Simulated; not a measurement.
Species: the francium ion Fr48+. Configuration: [Kr] 4d3.

Calculated with a radial shooting solver on a logarithmic mesh with Libxc functionals: scalar-relativistic Kohn-Sham, SCAN, spin-polarised, spherical densities, finite nucleus; open shells are filled with parallel spins first (spin-orbit coupling, left out, can overturn this in heavy ions); meta-GGA in the generalised Kohn-Sham scheme; Fermi nuclear charge, rms radius 5.6951 fm.

Energy parts (eV):
total: -615896.59
kinetic: 714995.37
electron-nucleus: -1447258.20
Hartree: 125381.32
exchange-correlation: -9015.08

Orbitals (lengths in bohr, moments of r in powers of bohr; r(max) is where P^2 peaks; r(90%) holds 90 % of the orbital's charge):
| orbital | occ. | eigenvalue (eV) | <r^2> | r(90%) | r(max) |
|---|---|---|---|---|---|
| 1s up | 1 | -103839.1 | 0.0003057 | 0.0273 | 0.008953 |
| 1s down | 1 | -103838.9 | 0.0003057 | 0.0273 | 0.008953 |
| 2s up | 1 | -21003.74 | 0.004591 | 0.0969 | 0.05248 |
| 2s down | 1 | -21000.05 | 0.004591 | 0.0969 | 0.05248 |
| 2p up | 3 | -18130.81 | 0.003999 | 0.0934 | 0.04425 |
| 2p down | 3 | -18127.21 | 0.003998 | 0.0933 | 0.04425 |
| 3s up | 1 | -6937.692 | 0.02878 | 0.232 | 0.1474 |
| 3s down | 1 | -6935.386 | 0.02876 | 0.232 | 0.1474 |
| 3p up | 3 | -6118.888 | 0.03006 | 0.240 | 0.1485 |
| 3p down | 3 | -6116.136 | 0.03003 | 0.240 | 0.1485 |
| 3d up | 5 | -5365.825 | 0.02474 | 0.225 | 0.1210 |
| 3d down | 5 | -5361.645 | 0.02472 | 0.224 | 0.1211 |
| 4s up | 1 | -3186.852 | 0.1158 | 0.454 | 0.3152 |
| 4s down | 1 | -3171.696 | 0.1159 | 0.454 | 0.3151 |
| 4p up | 3 | -2885.562 | 0.1261 | 0.476 | 0.3286 |
| 4p down | 3 | -2870.812 | 0.1264 | 0.477 | 0.3285 |
| 4d up | 3 | -2584.534 | 0.1258 | 0.482 | 0.3228 |

The highest occupied level is 4d up at -2584.5 eV. Summed over all electrons, <r^2> = 1.885 bohr^2, which gives a Langevin (diamagnetic) susceptibility term of -1.49 x 10^-6 cm^3/mol. For comparison, the ionisation energy in NIST's Atomic Spectra Database is 2631 eV (theoretical). In exact Kohn-Sham theory the highest level is minus the ionisation energy, but local and semilocal functionals leave it too shallow, through self-interaction and a potential that decays too fast; potentials with the right tail come closer. Spin moment in Bohr magnetons: 3. The spin density at the nucleus is -18.34 e/bohr^3 (1s -13.05, 2s -37.37, 3s 5.76, 4s 26.31).

Empty levels of this run are not shown, since the potential may be unsettled where no density lies.

Cost: the run behind this took 0.19 s on one thread (processor not recorded).
